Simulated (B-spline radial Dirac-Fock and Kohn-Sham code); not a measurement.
**Scattering functions of Cm³⁹⁺**

System: curium as Cm³⁹⁺, [Kr] 4d10 4f11.

The run's input, task.json:

```json
{"items": [{
  "Z": 96,
  "q": 39,
  "cfg": [[1, 0, 2], [2, 0, 2], [2, 1, 6], [3, 0, 2], [3, 1, 6], [3, 2, 10], [4, 0, 2], [4, 1, 6], [4, 2, 10], [4, 3, 11]],
  "A": 247,
  "rrms": 5.8153,
  "do": ["scatter"],
  "s": [0.0, 0.05, 0.06, 0.08, 0.09, 0.11, 0.14, 0.17, 0.2, 0.25, 0.3, 0.36, 0.44, 0.54, 0.65, 0.79, 0.97, 1.18, 1.43, 1.74, 2.11, 2.57, 3.13],
  "pz": [0, 0.1, 0.15, 0.21, 0.31, 0.46, 0.67, 0.98, 1.4, 2.1, 3.1, 4.5, 6.5, 9.5, 14.0, 20.0, 30.0, 44.0, 64.0, 93.0, 140.0],
  "hv_scatter": [1000, 2000, 5000, 10000, 20000, 30000, 100000, 200000]
}]}
```

Command: `python xray_run.py task.json out`

The computed values come from an atomic code on a B-spline grid: configuration-average Dirac-Fock orbitals. f₀ is the Fourier transform of the spherical electron density, S the Waller-Hartree incoherent function, and s = sin θ/λ.

```tsv
s (Å⁻¹)	f₀	S
0	57.000	0.000
0.05	56.934	0.047
0.06	56.905	0.068
0.08	56.830	0.120
0.09	56.785	0.152
0.11	56.680	0.227
0.14	56.483	0.366
0.17	56.240	0.537
0.2	55.952	0.739
0.25	55.375	1.143
0.3	54.681	1.626
0.36	53.705	2.299
0.44	52.181	3.338
0.54	49.970	4.819
0.65	47.233	6.614
0.79	43.456	9.031
0.97	38.441	12.166
1.18	32.847	15.643
1.43	27.102	19.390
1.74	21.752	23.477
2.11	17.676	27.749
2.57	14.785	32.322
3.13	12.493	36.788
```

f₀ starts at the number of electrons, 57, and has fallen to half at s ≈ 1.37 Å⁻¹. The sum of ⟨r²⟩ over the electrons is 3.603 bohr².
